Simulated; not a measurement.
Results of a calculation; reference values are marked as such.
Correlation energies from several functionals, in hartree. Species: Xe [Xe]; Mn [Ar] 3d5 4s2; Ra [Rn] 7s2; Cu [Ar] 3d10 4s1. Code: a radial shooting solver on a logarithmic mesh with Libxc functionals. Model: non-relativistic Kohn-Sham, exchange-only PBE, spin-polarised, spherical densities, point nucleus. Every spin shell is full or empty, so the densities are truly spherical. Functionals are evaluated on that one density, not self-consistently.

functional,Xe,Mn,Ra,Cu
PW92,-5.1759,-2.0501,-9.1799,-2.5410
PBE,-2.9136,-1.0397,-5.4240,-1.3385
PBEsol,-3.2926,-1.2024,-6.0684,-1.5361
LYP,-2.7444,-1.0832,-4.7541,-1.3675
AM05,-4.8262,-1.8774,-8.6594,-2.3377
SCAN,-2.9046,-1.0566,-5.4656,-1.3628
r2SCAN,-2.9232,-1.0646,-5.4861,-1.3702
Tao-Mo,-2.8153,-0.98006,-5.3051,-1.2749

Timing: 4 timed runs behind this needed 0.11 to 0.21 s of wall time each, on one thread (processor not recorded).
